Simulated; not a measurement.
Reaction (redistribution): `O[SiH](S)Cl` + `C#C[SiH](C)OC` → `CO[SiH](O)S` + `C#C[SiH](C)Cl`

Calculated with an electronic-structure code (gas phase, PBE0-D4/def2-TZVP geometries, no zero-point term in ΔE). CBS: MP2 limit from def2 TZ/QZ plus the TZ coupled-cluster correction, frozen cores. This one scheme is used for every species. DFT in def2-TZVPP. B3LYP here is the variant with VWN-RPA as its local correlation; programs differ in this. One conformer a species, not always the lowest.

| level | ΔE (eV) |
| --- | --- |
| B3LYP-D4 | -0.05 |
| HF/def2-TZVPP | -0.07 |

Task: What does CCSD(T)/CBS give? (Best estimate.)

Result: Computed: -0.06 eV. The listed levels differ from it by 0.01, -0.01 eV.

Largest T1 diagnostic among the species: 0.012.

CCSD(T)/CBS has its own doubt, a few kJ/mol and more with outer-core shells, so smaller differences from it don't rank the levels.

Wall times of runs on species here: PBE0-D4/def2-TZVP vibrational analysis (3 runs), 96 s to 2.1 min each. They ran on 2 to 4 threads of Arm Neoverse V1 (where recorded), plus one NVIDIA H100 GPU for one of the runs. Some shared hosts and GPUs; development build.
